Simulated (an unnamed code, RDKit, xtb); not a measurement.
System: CBr$_{3}$Cl, charge 0, multiplicity 1. SMILES: ClC(Br)(Br)Br

Atoms: Cl1, C2, Br3, Br4, Br5. Bonds: Cl1-C2, C2-Br3, C2-Br4, C2-Br5.

Optimised bond lengths (Å) and angles (degrees) at several levels: GFN-FF with xtb; MMFF94 with RDKit; GFN2-xTB with xtb; HF/def2-TZVP with the unnamed code; B3LYP-D3(BJ)/def2-TZVP with the unnamed code.

| coordinate | GFN-FF | MMFF94 | GFN2-xTB | HF/def2-TZVP | B3LYP-D3(BJ)/def2-TZVP |
|---|---|---|---|---|---|
| Cl1-C2 | 1.766 | 1.780 | 1.775 | ___ | 1.766 |
| C2-Br3 | 1.922 | 1.958 | 1.946 | ___ | 1.958 |
| Cl1-C2-Br3 | 108.9 | 108.1 | 110.6 | ___ | 109.6 |
| Br3-C2-Br4 | 110.0 | 110.8 | 108.4 | ___ | 109.3 |

Question: Some entries are withheld; supply them.

Answer: 
- Cl1-C2, HF/def2-TZVP: 1.757
- C2-Br3, HF/def2-TZVP: 1.935
- Cl1-C2-Br3, HF/def2-TZVP: 109.4
- Br3-C2-Br4, HF/def2-TZVP: 109.5
